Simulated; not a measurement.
Reactions of CH₅AlBN, SMILES `[NH2][Al]1[BH][CH2]1`.

Gas-phase electronic energies from the program, PBE0-D4/def2-TZVP geometries. CBS: MP2 limit from def2 TZ/QZ plus the TZ coupled-cluster correction, frozen cores. This one scheme is used for every species, atoms too. Open shells (•) are unrestricted, without spin–orbit coupling. Spin–orbit coupling would lower the free atoms: a little for Al, B, C. Each species was taken in one conformer, which may not be the lowest. Close contacts that the SMILES don't draw, and that count in the energies: H···Al 1.99 Å in `O[CH2][Al]1[BH][CH2]1`; H···Al 1.98 Å in `[PH2][Al]1[BH][CH2]1`.

(1) Order these by ΔE at CCSD(T)/CBS, lowest first. (An estimate is asked.)
A. `[NH2][Al]1[BH][CH2]1` + PH₃ → `[PH2][Al]1[BH][CH2]1` + NH₃
B. `[NH2][Al]1[BH][CH2]1` → Al• + B• + C• + 5 H• + N•
C. `[NH2][Al]1[BH][CH2]1` + CH₃OH → `O[CH2][Al]1[BH][CH2]1` + NH₃
D. `[NH2][Al]1[BH][CH2]1` + H–F → `[F][Al]1[BH][CH2]1` + NH₃

Largest T1 diagnostic: 0.018, for Al•.

## Answers

(1) D (-96.1 kJ/mol), A (+25.2 kJ/mol), C (+105.1 kJ/mol), B (+3104.7 kJ/mol).

Wall-clock times of runs on species here: PBE0-D4/def2-TZVP vibrational analysis (7 runs), 1.2 s to 3.2 min each. They ran on 2 threads of various AMD EPYC, Arm Neoverse and Intel Xeon processors (where recorded). Some shared hosts; development build.
